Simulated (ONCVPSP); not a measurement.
**protactinium (Pa): excitation energies, all-electron against ONCV**

Pa (Z = 91), optimised norm-conserving Vanderbilt (ONCV), made with ONCVPSP 4.0.1 (PBE, scalar-relativistic). Core [Xe] 4f14 5d10, reference 5f2 6s2 6p6 6d1 7s1.5 (charge +0.5). Waves: 6s+7s: rc 2.30 bohr, ncon 4, nbas 7, qcut 6.3 1/bohr, 2 projectors; 6p: rc 3.10 bohr, ncon 4, nbas 8, qcut 3.9 1/bohr, 1 projector; 6d: rc 2.75 bohr, ncon 3, nbas 8, qcut 3.8 1/bohr, 2 projectors, debl 0.5 Ha; 5f: rc 2.14 bohr, ncon 3, nbas 7, qcut 8.5 1/bohr, 2 projectors, debl 1.4 Ha. Local part: polynomial inside 1.95 bohr (lpopt 5, dvloc0 4 Ha). Core correction: Teter function, fcfact 5.25, rcfact 1.3.

Energies are relative to the spin-unpolarised reference configuration 5f2 6s2 6p6 6d1 7s1.5; without spin polarisation the order of configurations can differ from experiment. Not all tests gave a result: 1 of 4 tests not solved or not reliable.

```tsv
valence configuration	charge	ΔE all-electron (eV)	error AE − PS (meV)
5f2 6s2 6p6 6d1 7s2	0	-2.674	+1.6
5f2 6s2 6p6 6d1 7s1	+1	3.915	-2.0
5f2 6s2 6p6 6d1 7s0	+2	15.740	-6.7
```

Run time: the ONCVPSP run behind this took 6.5 s (wall time) on one thread (processor not recorded).
